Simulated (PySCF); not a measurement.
# Trend along the sixth-period p block: MBr molecules

PBE0 with double-zeta basis sets in PySCF, for the lowest determinant that a PBE0 search found; no spin–orbit coupling. De refers to high-spin ground-configuration atoms. A positive dipole means M(−)Br(+).

```tsv
M	basis	state (unpaired electrons)	Re (Å)	ωe (cm⁻¹)	De (eV)	μ (D)
Tl	def2-SVP	singlet (closed shell)	2.668	195	4.01	-4.43
Pb	def2-SVP	doublet (π ↑)	2.632	215	3.38	-3.57
Bi	def2-SVP	triplet (π ↑↑)	2.607	228	2.65	-2.98
At	def2-SVP	singlet (closed shell)	2.593	241	1.98	-1.55
```

The shortest bond is that of AtBr (2.593 Å), the longest that of TlBr (2.668 Å). TlBr is bound most strongly (4.01 eV) and AtBr least (1.98 eV).

The state changes along the series, so neighbouring rows are not always alike in their bonding.

These are scalar-relativistic numbers at best; spin–orbit coupling would shift them, the dissociation energy most. States were picked by a PBE0 search and need not be the measured ground states.
